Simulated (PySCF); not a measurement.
Isomers of C5H14OSi2, one conformer each; single-point electronic energies without zero-point terms and without any empirical dispersion term.

Computed with PySCF at PBE0/pcSseg-1, non-relativistic, each on one gas-phase PBE0-D3(BJ)/def2-SVP geometry that isn't relaxed in the solvent. The solvent is an IEF-PCM continuum (cavity from Bondi-type radii × 1.2). Only the electrostatic response of the medium enters.

```csv
isomer,"relative energy, gas (kcal/mol)",dipole (D)
`CCC[C@@H]1C[SiH2]O[SiH2]1`,0.0,2.14
`C=CC[Si](C)(C)O[SiH3]`,0.9,1.19
`CC/C(=C\[SiH3])[Si@@H](C)O`,36.8,1.35
`CC/C(=C/[SiH3])[Si@H](C)O`,36.8,1.53
`CCO[Si@@H](C)/C=C/[SiH3]`,43.8,1.49
`[SiH3]C[SiH]1CCOCC1`,48.3,0.89
```

Problem. How do the relative energies look in chloroform (ε = 4.711)?

Solution. 
```tsv
isomer	relative energy, solvent (kcal/mol)	E(solvent) − E(gas) (kcal/mol)	dipole in solvent (D)
`CCC[C@@H]1C[SiH2]O[SiH2]1`	0.0	-1.8	2.55
`C=CC[Si](C)(C)O[SiH3]`	0.8	-1.9	1.47
`CC/C(=C\[SiH3])[Si@@H](C)O`	34.8	-3.8	1.60
`CC/C(=C/[SiH3])[Si@H](C)O`	35.4	-3.2	1.81
`CCO[Si@@H](C)/C=C/[SiH3]`	43.4	-2.2	1.81
`[SiH3]C[SiH]1CCOCC1`	47.6	-2.4	1.10
```

The order is unchanged. Conformers: `[CH3:1][CH2:2][CH2:3][C@@H:4]1[CH2:5][SiH2:6][O:7][SiH2:8]1` with C1–C2–C3–C4 179°, C2–C3–C4–C5 -179°, C3–C4–C5–Si6 -162°, C4–C5–Si6–O7 28°, C5–Si6–O7–Si8 -9°, Si6–O7–Si8–C4 -9°; `[CH2:1]=[CH:2][CH2:3][Si:4]([CH3:5])([CH3:6])[O:7][SiH3:8]` with C1–C2–C3–Si4 -105°, C2–C3–Si4–C5 -57°, C3–Si4–O7–Si8 -30°; `[CH3:1][CH2:2]/[C:3](=[CH:4]\[SiH3:5])[Si@@H:6]([CH3:7])[OH:8]` with C1–C2–C3–C4 115°, C2–C3–Si6–C7 98°, C3–Si6–O8–H -53°; `[CH3:1][CH2:2]/[C:3](=[CH:4]/[SiH3:5])[Si@H:6]([CH3:7])[OH:8]` with C1–C2–C3–C4 107°, C2–C3–Si6–C7 -117°, C3–Si6–O8–H 57°; `[CH3:1][CH2:2][O:3][Si@@H:4]([CH3:5])/[CH:6]=[CH:7]/[SiH3:8]` with C1–C2–O3–Si4 169°, C2–O3–Si4–C5 67°, O3–Si4–C6–C7 -129°; `[SiH3:1][CH2:2][SiH:3]1[CH2:4][CH2:5][O:6][CH2:7][CH2:8]1` with Si1–C2–Si3–C4 -179°, C2–Si3–C4–C5 162°, Si3–C4–C5–O6 -56°, C4–C5–O6–C7 73°, C5–O6–C7–C8 -72°. `CC/C(=C\[SiH3])[Si@@H](C)O` gains most from the continuum, while `CCC[C@@H]1C[SiH2]O[SiH2]1` has the largest gas-phase dipole. The gains span 2.0 kcal/mol, the gas-phase energies 48.3 kcal/mol.

Run times: 12 timed runs behind this (PBE0/pcSseg-1 NMR shielding; inputs of 22 atoms) needed 81 s to 2.1 min of wall time each (median 94 s), on one thread of Arm Neoverse N1 or Intel Xeon at 2.5 GHz. The hosts were shared, so the times are rough.
